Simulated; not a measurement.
Reactions of C2H7ClSSi (`C[Si](C)(S)Cl`).

Calculated with an electronic-structure code (gas phase, PBE0-D4/def2-TZVP geometries, no zero-point term in ΔE). CCSD(T)/CBS adds triple-zeta CCSD(T) − MP2 to the extrapolated MP2 energy (def2 sets, frozen cores). This one scheme is used for every species. Functionals use def2-TZVPP. For Ga outer-core shells are correlated without core-valence functions, which leaves a few kJ/mol of doubt a bond. Scalar relativity is left out up to krypton. One conformer a species, not always the lowest.

| reaction | CCSD(T)/CBS(def2) (eV) |
| --- | --- |
| `C[Si](C)(S)Cl` → `C[Si]Cl` + CH₃SH | 3.34 |
| `C[Si](C)(S)Cl` + `CC[Si]S` → `CC[Si]SC` + `C[SiH](S)Cl` | ? |
| `C[Si](C)(S)Cl` + H₂ → `C[SiH](S)Cl` + CH₄ | -0.15 |
| `C[Si](C)(S)Cl` + H₂O → `C[Si](O)(S)Cl` + CH₄ | ? |
| `C[Si](C)(S)Cl` + H–F → `C[Si](F)(S)Cl` + CH₄ | -1.44 |
| `C[Si](C)(S)Cl` + PH₃ → `C[Si](C)(P)Cl` + H₂S | 0.45 |
| `C[Si](C)(S)Cl` + `C#N` → `C[Si](C)(Cl)C#N` + H₂S | 0.21 |
| `C[Si](C)(S)Cl` + HCl → `C[Si](S)(Cl)Cl` + CH₄ | -1.00 |
| `C[Si](C)(S)Cl` + `C[NH][GaH2]` → `C[N](C)[GaH2]` + `C[SiH](S)Cl` | 0.82 |
| `C[Si](C)(S)Cl` + H–F → `C[Si](C)(F)S` + HCl | ? |

(1) Fill in the missing values. (Estimate.)

Largest T1 diagnostic: 0.015, for `C[N](C)[GaH2]`.

Results:

(1) The program gave: `C[Si](C)(S)Cl` + `CC[Si]S` → `CC[Si]SC` + `C[SiH](S)Cl`: +0.69 eV; `C[Si](C)(S)Cl` + H₂O → `C[Si](O)(S)Cl` + CH₄: -1.09 eV; `C[Si](C)(S)Cl` + H–F → `C[Si](C)(F)S` + HCl: -0.34 eV.

Wall-clock times of runs on species here (2 to 13 atoms): PBE0-D4/def2-TZVPP single point (22 runs), 0.05 to 7 s each; PBE0-D4/def2-TZVP vibrational analysis (21 runs), 0.15 s to 6.8 min each. They ran on 2 to 4 threads of various AMD EPYC, Arm Neoverse and Intel Xeon processors (where recorded). Some hosts were shared with other jobs. The program was a development build.
